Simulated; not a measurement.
All-electron atom: Po25+ in [Kr] 4d10 4f13. All-electron calculation, non-relativistic Kohn-Sham, LDA (Slater exchange, Perdew-Wang correlation), spin-unpolarised, spherical densities, point nucleus; relativity is left out, which matters for an element this heavy. Program: a radial shooting solver on a logarithmic mesh with Libxc functionals.

Normalised radial functions P(r) = r R(r), r in bohr:

| r | 4s |
|---|---|
| 0.001106 | 0.1257 |
| 0.001247 | 0.1400 |
| 0.001406 | 0.1557 |
| 0.001598 | 0.1740 |
| 0.001802 | 0.1927 |
| 0.002031 | 0.2129 |
| 0.00229 | 0.2346 |
| 0.002603 | 0.2593 |
| 0.002935 | 0.2837 |
| 0.003309 | 0.3092 |
| 0.003761 | 0.3370 |
| 0.00424 | 0.3633 |
| 0.004781 | 0.3891 |
| 0.005434 | 0.4151 |
| 0.006127 | 0.4369 |
| 0.006908 | 0.4549 |
| 0.007851 | 0.4681 |
| 0.008852 | 0.4729 |
| 0.009981 | 0.4681 |
| 0.01134 | 0.4499 |
| 0.01279 | 0.4180 |
| 0.01442 | 0.3694 |
| 0.01639 | 0.2971 |
| 0.01848 | 0.2088 |
| 0.02083 | 0.1004 |
| 0.02368 | -0.0354 |
| 0.0267 | -0.1776 |
| 0.0301 | -0.3275 |
| 0.03394 | -0.4754 |
| 0.03858 | -0.6164 |
| 0.04349 | -0.7162 |
| 0.04904 | -0.7672 |
| 0.05574 | -0.7488 |
| 0.06284 | -0.6497 |
| 0.07085 | -0.4653 |
| 0.08053 | -0.1814 |
| 0.0908 | 0.1448 |
| 0.1024 | 0.4917 |
| 0.1164 | 0.8273 |
| 0.1312 | 1.0480 |
| 0.1479 | 1.1212 |
| 0.1681 | 0.9937 |
| 0.1895 | 0.6727 |
| 0.2137 | 0.1872 |
| 0.2429 | -0.4347 |
| 0.2739 | -1.0162 |
| 0.3088 | -1.4958 |
| 0.3509 | -1.8093 |
| 0.3957 | -1.8807 |
| 0.4461 | -1.7512 |
| 0.503 | -1.4749 |
| 0.5717 | -1.1022 |
| 0.6446 | -0.7559 |
| 0.7268 | -0.4657 |
| 0.826 | -0.2443 |
| 0.9314 | -0.1168 |
| 1.05 | -0.0485 |
| 1.193 | -0.0159 |
| 1.346 | -0.0047 |

4s: eigenvalue -1403.3 eV, 3 radial nodes at r = 0.0229, 0.0862, 0.222 bohr, <r> = 0.408 bohr, 90 % of the charge inside 0.580 bohr.

Cost: the calculation behind this needed 0.08 s (wall time) on one thread (processor not recorded).
